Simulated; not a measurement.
## Molecular dynamics of GeH$_{14}$C$_{20}$

input.yaml

```yaml
crystal:
  lattice:
    - [5.048742, 0.0, 0.0]
    - [0.0, 5.048742, 0.0]
    - [0.0, 0.0, 19.835561]
  atoms:
    - { symbol: H, position: [0.4277868, 0.0, 0.0504145] }
    - { symbol: H, position: [0.0722132, 0.0, 0.0504145] }
    - { symbol: H, position: [0.9277868, 0.0, 0.0504145] }
    - { symbol: H, position: [0.5722132, 0.0, 0.0504145] }
    - { symbol: H, position: [0.4277868, 0.5, 0.0504145] }
    - { symbol: H, position: [0.0722132, 0.5, 0.0504145] }
    - { symbol: H, position: [0.9277868, 0.5, 0.0504145] }
    - { symbol: H, position: [0.5722132, 0.5, 0.0504145] }
    - { symbol: C, position: [0.25, 0.0, 0.0824126] }
    - { symbol: C, position: [0.75, 0.0, 0.0824126] }
    - { symbol: C, position: [0.25, 0.5, 0.0824126] }
    - { symbol: C, position: [0.75, 0.5, 0.0824126] }
    - { symbol: C, position: [0.25, 0.25, 0.1274075] }
    - { symbol: C, position: [0.75, 0.25, 0.1274075] }
    - { symbol: C, position: [0.25, 0.75, 0.1274075] }
    - { symbol: C, position: [0.75, 0.75, 0.1274075] }
    - { symbol: C, position: [0.0, 0.25, 0.1724025] }
    - { symbol: C, position: [0.5, 0.25, 0.1724025] }
    - { symbol: C, position: [0.0, 0.75, 0.1724025] }
    - { symbol: C, position: [0.5, 0.75, 0.1724025] }
    - { symbol: C, position: [0.0, 0.0, 0.2173974] }
    - { symbol: C, position: [0.5, 0.0, 0.2173974] }
    - { symbol: C, position: [0.0, 0.5, 0.2173974] }
    - { symbol: C, position: [0.5, 0.5, 0.2173974] }
    - { symbol: C, position: [0.25, 0.0969069, 0.2603758] }
    - { symbol: C, position: [0.75, 0.0969069, 0.2603758] }
    - { symbol: C, position: [0.25, 0.4030931, 0.2422266] }
    - { symbol: C, position: [0.75, 0.4030931, 0.2422266] }
    - { symbol: H, position: [0.25, 0.4791182, 0.2941969] }
    - { symbol: H, position: [0.75, 0.4791182, 0.2941969] }
    - { symbol: Ge, position: [0.0751346, 0.8836652, 0.4862735] }
    - { symbol: H, position: [-0.1285517, 0.6832217, 0.4605879] }
    - { symbol: H, position: [0.3503182, 0.8075262, 0.4605879] }
    - { symbol: H, position: [0.0034212, 1.1600352, 0.4605879] }
    - { symbol: H, position: [0.0751346, 0.8836652, 0.5634077] }
basis:
  ecutwfc: 420.0
kpoints:
  mp_grid: { grid: [2, 2, 1] }
hamiltonian:
  xc: pbesol
  pseudopotentials: { kind: paw, paw: { folder: soft_1 } }
scf:
  occupations: { method: fermi_dirac, width: 0.05 }
  lower_state_search: "off"
  max_iter: 71
md:
  timestep: 3.0
  n_steps: 130
  ensemble: nve
  initial_velocities: zero
  seed: 289913
  initial_site_velocities:
    - { site: 30, velocity: [0.01716, 0.0, -0.047146] }
    - { site: 31, velocity: [0.01716, 0.0, -0.047146] }
    - { site: 32, velocity: [0.01716, 0.0, -0.047146] }
    - { site: 33, velocity: [0.01716, 0.0, -0.047146] }
    - { site: 34, velocity: [0.01716, 0.0, -0.047146] }
  constraints: [{ sites: [0, 1, 2, 3, 4, 5, 6, 7, 8, 9, 10, 11, 12, 13, 14, 15] }]
```

Launched with:

```bash
$ dft run input.yaml --threads 1 --pin off --max-ram 3072MiB --backend cpu --events-out ev --progress --plain --runs-dir out
```

It starts from an unrelaxed structure (largest force component 10.34 eV/Å).

Output, in part (one step line in 2):

```
md step     0: t =     0.00 fs  T =  4071.8 K  F+E_penalty+E_count = -9381.92628811 eV  E_kin = 10.000195 eV  conserved = -9371.92609332 eV  (17 SCF iters)
md step     2: t =     6.00 fs  T =  5686.9 K  F+E_penalty+E_count = -9386.26223366 eV  E_kin = 13.966709 eV  conserved = -9372.29552431 eV  (15 SCF iters)
md step     4: t =    12.00 fs  T =  5183.1 K  F+E_penalty+E_count = -9384.84644100 eV  E_kin = 12.729372 eV  conserved = -9372.11706868 eV  (16 SCF iters)
md step     6: t =    18.00 fs  T =  4716.7 K  F+E_penalty+E_count = -9383.63046028 eV  E_kin = 11.583862 eV  conserved = -9372.04659816 eV  (14 SCF iters)
md step     8: t =    24.00 fs  T =  5654.4 K  F+E_penalty+E_count = -9386.15499858 eV  E_kin = 13.886898 eV  conserved = -9372.26810105 eV  (14 SCF iters)
md step    10: t =    30.00 fs  T =  4778.5 K  F+E_penalty+E_count = -9383.80911267 eV  E_kin = 11.735622 eV  conserved = -9372.07349111 eV  (16 SCF iters)
md step    12: t =    36.00 fs  T =  5012.4 K  F+E_penalty+E_count = -9384.45295902 eV  E_kin = 12.310054 eV  conserved = -9372.14290534 eV  (12 SCF iters)
md step    14: t =    42.00 fs  T =  5295.9 K  F+E_penalty+E_count = -9385.18353238 eV  E_kin = 13.006318 eV  conserved = -9372.17721404 eV  (10 SCF iters)
md step    16: t =    48.00 fs  T =  4789.6 K  F+E_penalty+E_count = -9383.80211011 eV  E_kin = 11.763023 eV  conserved = -9372.03908744 eV  (12 SCF iters)
md step    18: t =    54.00 fs  T =  5376.1 K  F+E_penalty+E_count = -9385.37437284 eV  E_kin = 13.203362 eV  conserved = -9372.17101064 eV  (10 SCF iters)
md step    20: t =    60.00 fs  T =  5827.2 K  F+E_penalty+E_count = -9386.31431948 eV  E_kin = 14.311174 eV  conserved = -9372.00314543 eV  (9 SCF iters)
md step    22: t =    66.00 fs  T =  7304.0 K  F+E_penalty+E_count = -9382.50560258 eV  E_kin = 17.938140 eV  conserved = -9364.56746243 eV  (10 SCF iters)
md step    24: t =    72.00 fs  T =  6772.4 K  F+E_penalty+E_count = -9381.74674567 eV  E_kin = 16.632687 eV  conserved = -9365.11405873 eV  (15 SCF iters)
md step    26: t =    78.00 fs  T =  5143.2 K  F+E_penalty+E_count = -9377.42523872 eV  E_kin = 12.631469 eV  conserved = -9364.79376938 eV  (15 SCF iters)
md step    28: t =    84.00 fs  T =  4527.4 K  F+E_penalty+E_count = -9375.76758410 eV  E_kin = 11.119059 eV  conserved = -9364.64852462 eV  (15 SCF iters)
md step    30: t =    90.00 fs  T =  4101.0 K  F+E_penalty+E_count = -9374.50058032 eV  E_kin = 10.071692 eV  conserved = -9364.42888831 eV  (16 SCF iters)
md step    32: t =    96.00 fs  T =  3685.4 K  F+E_penalty+E_count = -9373.87298056 eV  E_kin = 9.051020 eV  conserved = -9364.82196096 eV  (15 SCF iters)
md step    34: t =   102.00 fs  T =  4744.9 K  F+E_penalty+E_count = -9376.40807604 eV  E_kin = 11.653132 eV  conserved = -9364.75494368 eV  (16 SCF iters)
md step    36: t =   108.00 fs  T =  4523.5 K  F+E_penalty+E_count = -9374.15884688 eV  E_kin = 11.109498 eV  conserved = -9363.04934927 eV  (15 SCF iters)
md step    38: t =   114.00 fs  T =  5056.4 K  F+E_penalty+E_count = -9375.69679214 eV  E_kin = 12.418199 eV  conserved = -9363.27859270 eV  (13 SCF iters)
md step    40: t =   120.00 fs  T =  6137.0 K  F+E_penalty+E_count = -9373.65837131 eV  E_kin = 15.072087 eV  conserved = -9358.58628388 eV  (15 SCF iters)
md step    42: t =   126.00 fs  T = 10622.4 K  F+E_penalty+E_count = -9369.83234359 eV  E_kin = 26.088079 eV  conserved = -9343.74426446 eV  (18 SCF iters)
md step    44: t =   132.00 fs  T = 99195.7 K  F+E_penalty+E_count = -9345.98984641 eV  E_kin = 243.618746 eV  conserved = -9102.37110075 eV  (22 SCF iters)
md step    46: t =   138.00 fs  T = 385408.3 K  F+E_penalty+E_count = -9344.14375334 eV  E_kin = 946.539551 eV  conserved = -8397.60420213 eV  (20 SCF iters)
md step    48: t =   144.00 fs  T = 502158.7 K  F+E_penalty+E_count = -9340.87693054 eV  E_kin = 1233.271720 eV  conserved = -8107.60521060 eV  (15 SCF iters)
md step    50: t =   150.00 fs  T = 492528.1 K  F+E_penalty+E_count = -9347.78294273 eV  E_kin = 1209.619544 eV  conserved = -8138.16339872 eV  (20 SCF iters)
md step    52: t =   156.00 fs  T = 2952453.8 K  F+E_penalty+E_count = -9029.82521899 eV  E_kin = 7251.049286 eV  conserved = -1778.77593299 eV  (19 SCF iters)
md step    54: t =   162.00 fs  T = 9611936.9 K  F+E_penalty+E_count = -9312.13356162 eV  E_kin = 23606.340079 eV  conserved = 14294.20651700 eV  (22 SCF iters)
md step    56: t =   168.00 fs  T = 8387713.8 K  F+E_penalty+E_count = -9234.78802577 eV  E_kin = 20599.721618 eV  conserved = 11364.93359231 eV  (30 SCF iters)
md step    58: t =   174.00 fs  T = 7743132.7 K  F+E_penalty+E_count = -9267.25177863 eV  E_kin = 19016.669231 eV  conserved = 9749.41745203 eV  (15 SCF iters)
md step    60: t =   180.00 fs  T = 7461897.2 K  F+E_penalty+E_count = -9300.26219910 eV  E_kin = 18325.971679 eV  conserved = 9025.70948024 eV  (20 SCF iters)
md step    62: t =   186.00 fs  T = 8589725.4 K  F+E_penalty+E_count = -9121.69010241 eV  E_kin = 21095.850062 eV  conserved = 11974.15995995 eV  (19 SCF iters)
md step    64: t =   192.00 fs  T = 10208813.3 K  F+E_penalty+E_count = -9323.51404936 eV  E_kin = 25072.232727 eV  conserved = 15748.71867733 eV  (19 SCF iters)
md step    66: t =   198.00 fs  T = 10191201.5 K  F+E_penalty+E_count = -9308.48658780 eV  E_kin = 25028.979276 eV  conserved = 15720.49268781 eV  (16 SCF iters)
md step    68: t =   204.00 fs  T = 10391114.1 K  F+E_penalty+E_count = -9297.67060622 eV  E_kin = 25519.952559 eV  conserved = 16222.28195269 eV  (22 SCF iters)
md step    70: t =   210.00 fs  T = 10689417.0 K  F+E_penalty+E_count = -9169.47396931 eV  E_kin = 26252.566627 eV  conserved = 17083.09265812 eV  (30 SCF iters)
md step    72: t =   216.00 fs  T = 12184690.9 K  F+E_penalty+E_count = -9299.14304409 eV  E_kin = 29924.869479 eV  conserved = 20625.72643461 eV  (20 SCF iters)
md step    74: t =   222.00 fs  T = 12372680.8 K  F+E_penalty+E_count = -9029.20863815 eV  E_kin = 30386.561324 eV  conserved = 21357.35268628 eV  (21 SCF iters)
md step    76: t =   228.00 fs  T = 18156487.1 K  F+E_penalty+E_count = -9155.16431048 eV  E_kin = 44591.242582 eV  conserved = 35436.07827196 eV  (19 SCF iters)
md step    78: t =   234.00 fs  T = 30644858.7 K  F+E_penalty+E_count = -9239.96103183 eV  E_kin = 75261.933683 eV  conserved = 66021.97265119 eV  (16 SCF iters)
md step    80: t =   240.00 fs  T = 27718845.9 K  F+E_penalty+E_count = -9279.26231989 eV  E_kin = 68075.821943 eV  conserved = 58796.55962293 eV  (19 SCF iters)
md step    82: t =   246.00 fs  T = 27662870.3 K  F+E_penalty+E_count = -9305.63472869 eV  E_kin = 67938.349183 eV  conserved = 58632.71445480 eV  (16 SCF iters)
md step    84: t =   252.00 fs  T = 30698067.2 K  F+E_penalty+E_count = -9313.16899867 eV  E_kin = 75392.610531 eV  conserved = 66079.44153222 eV  (23 SCF iters)
md step    86: t =   258.00 fs  T = 29924976.0 K  F+E_penalty+E_count = -9283.51682207 eV  E_kin = 73493.944914 eV  conserved = 64210.42809143 eV  (17 SCF iters)
md step    88: t =   264.00 fs  T = 30404989.5 K  F+E_penalty+E_count = -9208.54570388 eV  E_kin = 74672.829285 eV  conserved = 65464.28358143 eV  (15 SCF iters)
md step    90: t =   270.00 fs  T = 31830996.1 K  F+E_penalty+E_count = -9118.33374009 eV  E_kin = 78175.015963 eV  conserved = 69056.68222309 eV  (16 SCF iters)
md step    92: t =   276.00 fs  T = 32841111.1 K  F+E_penalty+E_count = -9241.84272514 eV  E_kin = 80655.797800 eV  conserved = 71413.95507474 eV  (16 SCF iters)
md step    94: t =   282.00 fs  T = 32440314.1 K  F+E_penalty+E_count = -9110.17404524 eV  E_kin = 79671.464296 eV  conserved = 70561.29025031 eV  (19 SCF iters)
md step    96: t =   288.00 fs  T = 35907821.8 K  F+E_penalty+E_count = -9269.51366582 eV  E_kin = 88187.455095 eV  conserved = 78917.94142890 eV  (23 SCF iters)
md step    98: t =   294.00 fs  T = 35567049.2 K  F+E_penalty+E_count = -9161.43818303 eV  E_kin = 87350.538147 eV  conserved = 78189.09996374 eV  (18 SCF iters)
md step   100: t =   300.00 fs  T = 35274893.2 K  F+E_penalty+E_count = -9316.20506451 eV  E_kin = 86633.020539 eV  conserved = 77316.81547478 eV  (16 SCF iters)
md step   102: t =   306.00 fs  T = 34955520.1 K  F+E_penalty+E_count = -9231.44799804 eV  E_kin = 85848.659249 eV  conserved = 76617.21125104 eV  (22 SCF iters)
md step   104: t =   312.00 fs  T = 38399662.1 K  F+E_penalty+E_count = -9316.63303330 eV  E_kin = 94307.265307 eV  conserved = 84990.63227355 eV  (23 SCF iters)
md step   106: t =   318.00 fs  T = 40179935.6 K  F+E_penalty+E_count = -9286.70519583 eV  E_kin = 98679.510135 eV  conserved = 89392.80493887 eV  (20 SCF iters)
md step   108: t =   324.00 fs  T = 40778366.5 K  F+E_penalty+E_count = -9291.06606170 eV  E_kin = 100149.220493 eV  conserved = 90858.15443171 eV  (23 SCF iters)
md step   110: t =   330.00 fs  T = 38060735.2 K  F+E_penalty+E_count = -9310.67125800 eV  E_kin = 93474.881231 eV  conserved = 84164.20997258 eV  (14 SCF iters)
md step   111: t =   333.00 fs  T = 37866147.2 K  F+E_penalty+E_count = -9301.74953122 eV  E_kin = 92996.984790 eV  conserved = 83695.23525892 eV  (17 SCF iters)
```

The run was cut off at its time limit. The conserved energy changed by up to 2.9e+06 meV per atom, so the integration failed: the time step of 3 fs is too long for the fastest motions that this run met, and the later frames carry no physical meaning.

Mean squared displacements from the first frame to the last: H 776146.42 Å², C 61344.86 Å², Ge 615.35 Å².

Last frame:

```xyz
35
Lattice="5.0487 0.0000 0.0000 0.0000 5.0487 0.0000 0.0000 0.0000 19.8356" Properties=species:S:1:pos:R:3
H 2.160 0.000 1.000
H 0.365 0.000 1.000
H 4.684 0.000 1.000
H 2.889 0.000 1.000
H 2.160 2.524 1.000
H 0.365 2.524 1.000
H 4.684 2.524 1.000
H 2.889 2.524 1.000
C 1.262 0.000 1.635
C 3.787 0.000 1.635
C 1.262 2.524 1.635
C 3.787 2.524 1.635
C 1.262 1.262 2.527
C 3.787 1.262 2.527
C 1.262 3.787 2.527
C 3.787 3.787 2.527
C 30.602 40.700 78.330
C -12.498 1.491 20.814
C 4.900 213.930 40.254
C -787.211 -33.390 76.852
C -67.849 -32.293 114.315
C -42.756 7.891 17.140
C -53.664 140.550 70.775
C 156.235 -217.137 -269.280
C 204.774 121.707 136.399
C 12.385 -16.660 10.393
C 49.435 36.219 -12.043
C 445.902 277.211 26.606
H 686.863 -279.954 235.419
H -294.232 544.342 430.730
Ge 25.158 5.482 10.200
H -1219.165 113.651 117.142
H 91.903 -54.750 -429.489
H 233.577 -2779.672 -209.144
H 308.601 -170.684 -19.069
```

Run time: 48 min on 1 thread of Arm Neoverse V2 (shared host), peak memory 0.8 GiB.
